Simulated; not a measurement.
```yaml
crystal:
  periodic: [false, false, false]
  atoms:
    - {symbol: C, position_ang: [-0.742773, -0.924764, 2.254985]}
    - {symbol: O, position_ang: [-0.705505, -0.823179, 0.857745]}
    - {symbol: W, position_ang: [-0.161706, 0.397052, -0.463409]}
    - {symbol: C, position_ang: [1.307563, -0.508378, -1.702894]}
    - {symbol: N, position_ang: [0.657012, 1.787595, 0.222446]}
    - {symbol: N, position_ang: [-1.446683, 0.825505, -1.573860]}
    - {symbol: H, position_ang: [-1.759870, -0.742500, 2.614331]}
    - {symbol: H, position_ang: [-0.448701, -1.937237, 2.544587]}
    - {symbol: H, position_ang: [-0.062890, -0.207787, 2.725447]}
    - {symbol: H, position_ang: [1.646177, 0.174459, -2.483898]}
    - {symbol: H, position_ang: [0.883387, -1.395865, -2.181505]}
    - {symbol: H, position_ang: [2.172219, -0.798017, -1.098661]}
    - {symbol: H, position_ang: [0.791951, 2.778250, 0.352171]}
    - {symbol: H, position_ang: [-2.130171, 1.374866, -2.067484]}
basis:
  gaussian: {orbitals: def2-TZVP, fitting: {mean_field: cc-pVTZ-jkfit}}
hamiltonian: {xc: {name: HSE06}}
output: {forces: true}
```

```sh
$ dft run in.yaml --threads 4 --pin off --events-out ev --progress --plain --max-ram 11315MiB
```

Task: How does the program answer? (An estimate is asked.)

Result: Computed: The program refused the input.
```
Functional definition: HSE06
Error: <dir> the basis set cc-pVTZ-JKFIT has no functions for W
```

HSE06 is defined as in plane-wave codes.
